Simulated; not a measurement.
Reactions of `CC(C)(C)[O][Ge][O]C(C)(C)C`.

Program: an electronic-structure code. Geometries: PBE0-D4/def2-TZVP. ΔE: electronic, gas phase. CCSD(T)/CBS is the MP2 limit (def2-TZVPP, def2-QZVPP) plus CCSD(T) − MP2 in def2-TZVPP, frozen cores. This one scheme is used for every species, atoms too. Open shells (•) are unrestricted, without spin–orbit coupling. Spin–orbit coupling would lower the free atoms: a little for C, O; clearly for Ge. Bonds to Ge are less sure, by a few kJ/mol each and by 10 to 20 or more in all where they break to atoms, as the def2 sets lack core-valence functions. Scalar relativity is left out up to krypton. One conformer a species, not always the lowest.

(1) Order these by ΔE at CCSD(T)/CBS, lowest first. (Estimate.)
A. `CC(C)(C)[O][Ge][O]C(C)(C)C` + HCl → `CC(C)(C)[O][Ge][Cl]` + tert-butanol
B. `CC(C)(C)[O][Ge][O]C(C)(C)C` + `CC(C)F` → `CC(C)(C)[O][Ge][F]` + `CC(C)OC(C)(C)C`
C. `CC(C)(C)[O][Ge][O]C(C)(C)C` → 8 C• + Ge• + 18 H• + 2 O•

Largest T1 diagnostic: 0.014, for `CC(C)(C)[O][Ge][F]`.

Answers

(1) A (-0.51 eV), B (-0.40 eV), C (+120.35 eV).

Wall times of runs on species here: PBE0-D4/def2-TZVP vibrational analysis (4 runs), 1.5 s to 2.3 min each. They ran on 2 to 4 threads of AMD EPYC 7R13 (where recorded), plus one NVIDIA H100 GPU for 2 of the runs. Some shared hosts and GPUs; development build.
